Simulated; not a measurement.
`BN(C)C` and `C[N](C)[Mg][SH]` differ in one atom or group.

PBE0-D4/def2-TZVP geometries, multiplicity 1. Each molecule was computed in one conformer, which needn't be the lowest.

```json
{"property": "HOMO energy (PBE/def2-TZVPP) / eV", "`BN(C)C`": "-6.22"}
{"property": "HOMO–LUMO gap (PBE/def2-TZVPP) / eV", "`BN(C)C`": "5.46"}
{"property": "size of the dipole moment (ωB97M-V/def2-TZVPP) / D", "`BN(C)C`": "1.97"}
{"property": "LUMO energy (PBE0/def2-TZVPP) / eV", "`BN(C)C`": "0.17"}
{"property": "LUMO energy (B3LYP/def2-TZVPP) / eV", "`BN(C)C`": "-0.08"}
{"property": "HOMO energy (PBE0/def2-TZVPP) / eV", "`BN(C)C`": "-7.44"}
```

(1) What does the change do to each property? (Best estimate.)

Results:

(1) The program gave:
| property | `C[N](C)[Mg][SH]` | shift |
| --- | --- | --- |
| HOMO energy (PBE/def2-TZVPP) / eV | -4.41 | 1.81 |
| HOMO–LUMO gap (PBE/def2-TZVPP) / eV | 2.53 | -2.93 |
| size of the dipole moment (ωB97M-V/def2-TZVPP) / D | 1.39 | -0.58 |
| LUMO energy (PBE0/def2-TZVPP) / eV | -1.17 | -1.34 |
| LUMO energy (B3LYP/def2-TZVPP) / eV | -1.43 | -1.35 |
| HOMO energy (PBE0/def2-TZVPP) / eV | -5.62 | 1.82 |

With PBE0 the HOMO rises by 1.82 eV and the LUMO falls by 1.34 eV, so the gap narrows by about 3.16 eV. PBE moves the HOMO by 1.81 eV and ωB97M-V by 1.82 eV. Dipoles are sizes alone; their direction can turn.

B3LYP here is the variant with VWN-RPA as its local correlation; programs differ in this.

Positive LUMOs are unbound, so they and the gaps depend on the basis.

Wall-clock times of runs on species here (12 atoms): PBE0-D4/def2-TZVPP single point (2 runs), 2.7 to 6 s each; B97M-V/def2-TZVPP single point (2 runs), 8 to 20 s each; wB97M-V/def2-TZVPP single point (2 runs), 9.5 to 23 s each; PBE0-D4/def2-TZVP relaxation (2 runs), 20 to 36 s each; PBE0-D4/def2-TZVP vibrational analysis (2 runs), 2.7 to 5 min each. They ran on 2 to 4 threads (processor not recorded). The program was a development build.
